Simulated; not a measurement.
Removal energies from the francium ion Fr6+, [Hg] 6p1, by Delta-SCF beside the eigenvalue of the level emptied. Method: scalar-relativistic Kohn-Sham, BLYP, spin-polarised, spherical densities, finite nucleus; Fermi nuclear charge, rms radius of each element as measured or else 0.836 A^(1/3) + 0.57 fm; computed with a radial shooting solver on a logarithmic mesh with Libxc functionals. Open shells are filled with parallel spins first.

removed from	final configuration	Delta-SCF (eV)	-eigenvalue (eV)
6p	[Hg]	75.828	70.203
6s	[Xe] 4f14 5d10 6s1 6p1	95.933	89.436
5d	[Xe] 4f14 5d9 6s2 6p1	133.64	123.98
5p	[Kr] 4d10 4f14 5s2 5p5 5d10 6s2 6p1	221.52	210.68

Time and hardware: 5 timed runs behind this took 0.32 to 0.35 s of wall time each (median 0.32 s), on one thread (processor not recorded).
